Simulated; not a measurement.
Cost and result up the ladder for Cu(CNMe)(NH2) (C2H5CuN2) (10 atoms). Charge 0, multiplicity 1. Geometry: r2SCAN-D4/def2-SVP.

| atom | x (Å) | y (Å) | z (Å) |
| --- | --- | --- | --- |
| C1 | -0.034 | -0.073 | -0.085 |
| C2 | -1.969 | -1.688 | -0.655 |
| Cu3 | 1.282 | 1.045 | 0.339 |
| N4 | -0.922 | -0.807 | -0.338 |
| N5 | 2.629 | 2.168 | 0.738 |
| H6 | -2.239 | -2.295 | 0.224 |
| H7 | -1.670 | -2.365 | -1.472 |
| H8 | -2.857 | -1.122 | -0.976 |
| H9 | 2.492 | 3.178 | 0.739 |
| H10 | 3.287 | 1.958 | 1.486 |

The program on 2 threads of Arm Neoverse V1 on a shared host. Times are rough, and most runs start from the orbitals of an earlier one. CAM-B3LYP-D4/def2-TZVP serves as the yardstick here, not as an exact answer. Differences are given only for rows in sets of like size (and for xTB, whose basis is part of the method), since another set adds its own error. Binding counts from free atoms at the same level (C triplet, Cu doublet, N quartet, H doublet; other spins of the atoms weren't run), without zero-point energy or a counterpoise term.

B3LYP takes the VWN-RPA correlation. Correlated methods freeze 13 core orbitals. The rows differ in basis, and correlated rows in double-zeta sets carry the largest basis error. No other spin state of charge 0 was run. Another isomer (singlet) lies 0.54 eV lower at PBE0-D4/def2-TZVP; other spin states weren't run for this one.

Correlated methods converge slowly with the basis, most of all in double-zeta sets.

```json
{"level": "B97M-V/def2-TZVP", "functions": "199", "binding energy per atom (eV)": "3.81", "difference from CAM-B3LYP-D4/def2-TZVP (eV)": "-0.02", "remarks": "–"}
{"level": "B3LYP-D4/def2-TZVP", "functions": "199", "binding energy per atom (eV)": "3.81", "difference from CAM-B3LYP-D4/def2-TZVP (eV)": "-0.01", "remarks": "–"}
{"level": "MP2/def2-TZVP", "functions": "199", "binding energy per atom (eV)": "3.76", "difference from CAM-B3LYP-D4/def2-TZVP (eV)": "-0.06", "remarks": "test for broken spin undecided"}
{"level": "r2SCAN-D4/def2-TZVP", "functions": "199", "binding energy per atom (eV)": "3.83", "difference from CAM-B3LYP-D4/def2-TZVP (eV)": "0.01", "remarks": "–"}
{"level": "CAM-B3LYP-D4/def2-TZVP", "functions": "199", "binding energy per atom (eV)": "3.82", "difference from CAM-B3LYP-D4/def2-TZVP (eV)": "0.00", "remarks": "–"}
{"level": "PBE-D4/def2-SVP", "functions": "112", "binding energy per atom (eV)": "4.03", "difference from CAM-B3LYP-D4/def2-TZVP (eV)": "–", "remarks": "–"}
{"level": "PBE0-D4/def2-TZVP", "functions": "199", "binding energy per atom (eV)": "3.80", "difference from CAM-B3LYP-D4/def2-TZVP (eV)": "-0.02", "remarks": "–"}
{"level": "PBE-D4/def2-TZVP (with forces)", "functions": "199", "binding energy per atom (eV)": "3.97", "difference from CAM-B3LYP-D4/def2-TZVP (eV)": "0.14", "remarks": "–"}
{"level": "CCSD(T)/def2-SVP", "functions": "112", "binding energy per atom (eV)": "3.56", "difference from CAM-B3LYP-D4/def2-TZVP (eV)": "–", "remarks": "–"}
{"level": "PBE0-D4/def2-SVP", "functions": "112", "binding energy per atom (eV)": "3.85", "difference from CAM-B3LYP-D4/def2-TZVP (eV)": "–", "remarks": "–"}
```

Problem. Estimate how long each takes.

Solution. PBE-D4/def2-SVP 2.1 s; PBE0-D4/def2-SVP 2.8 s; PBE-D4/def2-TZVP (with forces) 4.3 s; MP2/def2-TZVP 5 s; PBE0-D4/def2-TZVP 6 s; B3LYP-D4/def2-TZVP 6.5 s; CAM-B3LYP-D4/def2-TZVP 7 s; r2SCAN-D4/def2-TZVP 7.5 s; B97M-V/def2-TZVP 16 s; CCSD(T)/def2-SVP 19 s. On shared hardware such times vary by a factor of up to 3.
